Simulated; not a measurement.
Results of a calculation; reference values are marked as such.
Kinetic energies: the exact non-interacting value of the Kohn-Sham orbitals and orbital-free approximations, in hartree. Species: Cu+ [Ar] 3d10; Ca [Ar] 4s2; Rg [Rn] 5f14 6d10 7s1; Re [Xe] 4f14 5d5 6s2. Level of theory: non-relativistic Kohn-Sham, PBE, spin-polarised, spherical densities, point nucleus (a radial shooting solver on a logarithmic mesh with Libxc functionals). Every spin shell is full or empty, so the densities are truly spherical. Functionals are evaluated on that one density, not self-consistently.

[
 {"functional": "exact", "Cu+": "1638.82", "Ca": "676.672", "Rg": "40074.9", "Re": "15784.2"},
 {"functional": "Thomas-Fermi", "Cu+": "1533.1", "Ca": "629.68", "Rg": "38415", "Re": "15035"},
 {"functional": "von Weizsacker", "Cu+": "818.50", "Ca": "383.41", "Rg": "12700", "Re": "5714.9"},
 {"functional": "TF + vW", "Cu+": "2351.6", "Ca": "1013.1", "Rg": "51115", "Re": "20750"},
 {"functional": "TF + vW/9", "Cu+": "1624.0", "Ca": "672.28", "Rg": "39826", "Re": "15670"},
 {"functional": "TF + vW/5", "Cu+": "1696.8", "Ca": "706.36", "Rg": "40955", "Re": "16178"},
 {"functional": "LC94", "Cu+": "1636.5", "Ca": "677.24", "Rg": "40092", "Re": "15782"},
 {"functional": "APBEK", "Cu+": "1638.0", "Ca": "678.04", "Rg": "40097", "Re": "15787"},
 {"functional": "revAPBEK", "Cu+": "1642.0", "Ca": "680.16", "Rg": "40143", "Re": "15809"},
 {"functional": "Perdew 92", "Cu+": "1624.2", "Ca": "672.37", "Rg": "39829", "Re": "15671"},
 {"functional": "Thakkar", "Cu+": "1629.4", "Ca": "675.28", "Rg": "39731", "Re": "15659"},
 {"functional": "Pearson", "Cu+": "1616.7", "Ca": "667.15", "Rg": "39778", "Re": "15644"},
 {"functional": "LKT", "Cu+": "2026.4", "Ca": "865.63", "Rg": "45717", "Re": "18355"},
 {"functional": "PG1", "Cu+": "1946.0", "Ca": "828.40", "Rg": "44459", "Re": "17788"},
 {"functional": "DePristo-Kress", "Cu+": "1635.1", "Ca": "676.74", "Rg": "39996", "Re": "15749"},
 {"functional": "Ernzerhof", "Cu+": "1630.5", "Ca": "675.80", "Rg": "39896", "Re": "15704"}
]

Cost: 4 timed runs behind this took 0.23 to 0.54 s of wall time each, on one thread (processor not recorded).
